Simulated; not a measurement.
Values are calculated unless marked as measured or tabulated.
Exchange energies: the exact (Fock) value of the Kohn-Sham orbitals and density-functional approximations, as 100 (|E| - |E exact|)/|E exact|, negative where the magnitude is too small. Species: Cs [Xe] 6s1; Yb+ [Xe] 4f14 6s1; Cd [Kr] 4d10 5s2. Code: a radial shooting solver on a logarithmic mesh with Libxc functionals. Model: non-relativistic Kohn-Sham, LDA (Slater exchange, Perdew-Wang correlation), spin-polarised, spherical densities, point nucleus. Every spin shell is full or empty, so the densities are truly spherical. Functionals are evaluated on that one density, not self-consistently.

| functional | Cs | Yb+ | Cd |
|---|---|---|---|
| exact (hartree) | -183.954 | -275.625 | -148.688 |
| LDA | -4.68 | -3.79 | -4.88 |
| B88 | +0.02 | +0.35 | +0.08 |
| revPBE | -0.30 | +0.02 | -0.23 |
| PW86 | -0.24 | -0.05 | -0.12 |
| G96 | +0.36 | +0.73 | +0.39 |
| APBE | +0.29 | +0.55 | +0.37 |
| SCAN | +0.14 | +0.29 | +0.21 |
| MS2 | -0.62 | -0.40 | -0.53 |
| Tao-Mo | -0.83 | -0.57 | -0.75 |
| TASK | -2.21 | -1.77 | -2.24 |

Run times: 3 timed runs behind this took 0.24 to 0.33 s of wall time each, on one thread (processor not recorded).
